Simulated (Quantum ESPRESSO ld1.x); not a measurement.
Values are calculated unless marked as measured or tabulated.
At II, configuration [Hg] 6p4. Code: ld1.x of Quantum ESPRESSO 7.5. Model: Dirac Kohn-Sham, revPBE, spin-unpolarised, spherical densities, point nucleus; open shells are shared between the two j in proportion to 2j + 1.

Normalised radial functions P(r) = r R(r) (large component), r in bohr:

```
   r/bohr * 5p1/2 (the largest magnitude, 1.3, reaches the edge; | marks zero)
 0.001263                             *
 0.001992                             |*
 0.003118                             |*
 0.004919                             | *
 0.007761                             |  *
  0.01224                             |    *
  0.01932                             |      *
  0.03048                             |      *
  0.04809                             |   *
  0.07527                        *    |
   0.1188                   *         |
   0.1874                             | *
   0.2956                             |              *
   0.4664                       *     |
   0.7359  *                          |
    1.161             *               |
    1.817                          *  |
    2.867                             *
    4.524                             *
    7.137                             *
```

5p1/2: eigenvalue -147.46 eV, 3 radial nodes at r = 0.0598, 0.177, 0.430 bohr, <r> = 0.835 bohr, 90 % of the charge inside 1.20 bohr.

Timing: the calculation behind this took 1.5 s of wall time on one thread of Intel Xeon at 2.6 GHz. The host was shared with other jobs.
